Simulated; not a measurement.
C2H5GeN, SMILES `C1=[N][GeH2][CH2]1`. The species carries charge 0 and has multiplicity 1.

| atom | x (Å) | y (Å) | z (Å) |
| --- | --- | --- | --- |
| C1 | -0.0147 | -1.1675 | 0.3516 |
| N2 | 0.3344 | -0.5377 | 1.4079 |
| Ge3 | 0.2299 | 1.1133 | 0.4532 |
| C4 | -0.2621 | -0.2922 | -0.8560 |
| H5 | -0.1216 | -2.2603 | 0.3407 |
| H6 | 1.5697 | 1.8471 | 0.2763 |
| H7 | -0.8629 | 2.0783 | 0.9424 |
| H8 | 0.4172 | -0.4717 | -1.6917 |
| H9 | -1.2898 | -0.3094 | -1.2244 |

Question: List the harmonic frequencies (cm⁻¹, unscaled) at PBE0-D4/def2-TZVP. (An estimate is asked.)

Answer: Computed: 239, 461, 479, 571, 585, 678, 739, 843, 872, 873, 937, 1116, 1137, 1307, 1425, 1645, 2144, 2155, 3040, 3082, 3138.

Question: Is this a minimum?

Answer: Yes, all 21 modes are real.

Question: Give the ideal-gas thermochemistry at 298.15 K and 1 bar (rigid rotor, harmonic oscillator; point group Cs, symmetry number 1).

Answer: Zero-point energy 164.3 kJ/mol; H(298) − E = 179.1 kJ/mol; entropy 296.1 J/(mol·K), of which translation 168.1, rotation 104.5, vibration 23.6; G(298) − E = 90.8 kJ/mol.

Question: Rotational constants (cm⁻¹)?

Answer: 0.354, 0.1628, 0.1191.

Wall times of runs on this molecule (9 atoms): PBE0-D4/def2-TZVP relaxation, 34 s; PBE0-D4/def2-TZVP vibrational analysis, 3.1 min. They ran on 2 threads of Arm Neoverse V1. The hosts were shared, so the times are rough. The program was a development build.
